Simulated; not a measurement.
Start from `C#COC[SiH3]` and change one atom or group to get `C#COC`.

PBE0-D4/def2-TZVP geometries, multiplicity 1. Each molecule was computed in one conformer, which needn't be the lowest.

```csv
property,`C#COC[SiH3]`
LUMO energy (PBE0/def2-TZVPP) / eV,0.36
size of the dipole moment (ωB97M-V/def2-TZVPP) / D,1.75
HOMO energy (PBE/def2-TZVPP) / eV,-5.73
LUMO energy (B3LYP/def2-TZVPP) / eV,0.11
HOMO energy (ωB97M-V/def2-TZVPP) / eV,-9.24
HOMO–LUMO gap (ωB97M-V/def2-TZVPP) / eV,11.15
```

What does the change do to each property? (Estimate.)

Computed: 
```
                                          property  `C#COC`  shift
                LUMO energy (PBE0/def2-TZVPP) / eV     1.21   0.85
size of the dipole moment (ωB97M-V/def2-TZVPP) / D     1.97   0.22
                 HOMO energy (PBE/def2-TZVPP) / eV    -5.75  -0.02
               LUMO energy (B3LYP/def2-TZVPP) / eV     0.85   0.74
             HOMO energy (ωB97M-V/def2-TZVPP) / eV    -9.30  -0.06
           HOMO–LUMO gap (ωB97M-V/def2-TZVPP) / eV    12.02   0.87
```

Dipoles are sizes alone; their direction can turn.

B3LYP here is the variant with VWN-RPA as its local correlation; programs differ in this.

Positive LUMOs are unbound, so they and the gaps depend on the basis.

Wall-clock times of runs on species here (8 to 11 atoms): PBE0-D4/def2-TZVPP single point (2 runs), 2.8 to 3.8 s each on 2 to 4 threads; PBE0-D4/def2-TZVP vibrational analysis, 2.4 min on 4 threads. The processor was Arm Neoverse V2 (where recorded). Some hosts were shared, and the program was a development build.
